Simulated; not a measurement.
Reaction (cleavage of the B–Sb bond): `[BH2][SbH][SiH3]` + `C=CS` → `BSC=C` + `[SiH3][SbH2]`

Calculated with an electronic-structure code (gas phase, PBE0-D4/def2-TZVP geometries, no zero-point term in ΔE). CBS: MP2 limit from def2 TZ/QZ plus the TZ coupled-cluster correction, frozen cores. This one scheme is used for every species. Functionals use def2-TZVPP. B3LYP here is the variant with VWN-RPA as its local correlation; programs differ in this. HSE06 is defined as in plane-wave codes. def2 core potentials past Kr. For Sb outer-core shells are correlated without core-valence functions, which leaves a few kJ/mol of doubt a bond. Each species was taken in one conformer, which may not be the lowest.

**Question.** Is it downhill or uphill in electronic energy at CCSD(T)/CBS, and by how much? (An estimate is asked.)

**Answer.** The calculation gave: Downhill: ΔE = -0.92 eV.

**Question.** What do these levels give: LDA (SPW92), B97M-V, HSE06-D4, ωB97X-V, PBE, BLYP, B3LYP, BHLYP, CCSD/def2-SVP, MP2/def2-TZVPP, MP2/def2-QZVPP, MP2/CBS(def2)? (Best estimate.)

**Answer.** The program gave: LDA (SPW92) -1.08, B97M-V -1.09, HSE06-D4 -0.98, ωB97X-V -0.97, PBE -1.01, BLYP -1.03, B3LYP -1.02, BHLYP -1.00, CCSD/def2-SVP -1.03, MP2/def2-TZVPP -0.93, MP2/def2-QZVPP -0.92, MP2/CBS(def2) -0.91 eV.

Largest T1 diagnostic among the species: 0.015.

Leaving LDA and LC-ωPBE aside and taking each functional with its dispersion term where it has one, the values, not all of them listed here, spread over 0.14 eV, from B97M-V to PBE-QIDH. LDA lies −0.07 eV from PBE without D4. From BLYP to BHLYP (50 % exact exchange), in def2-TZVPP and without D4, ΔE moves by +0.03 eV.

Wall-clock times of runs on species here (7 to 9 atoms): CCSD(T)/def2-SVP single point (4 runs), 0.5 to 4.2 s each on 2 to 4 threads; CCSD(T)/def2-QZVPP single point (2 runs), 6.5 s to 5.6 min each on 2 to 4 threads, plus one NVIDIA H100 GPU for one of the runs. They ran on various AMD EPYC, Arm Neoverse and Intel Xeon processors (where recorded). Some hosts and some GPUs were shared with other jobs. The program was a development build.
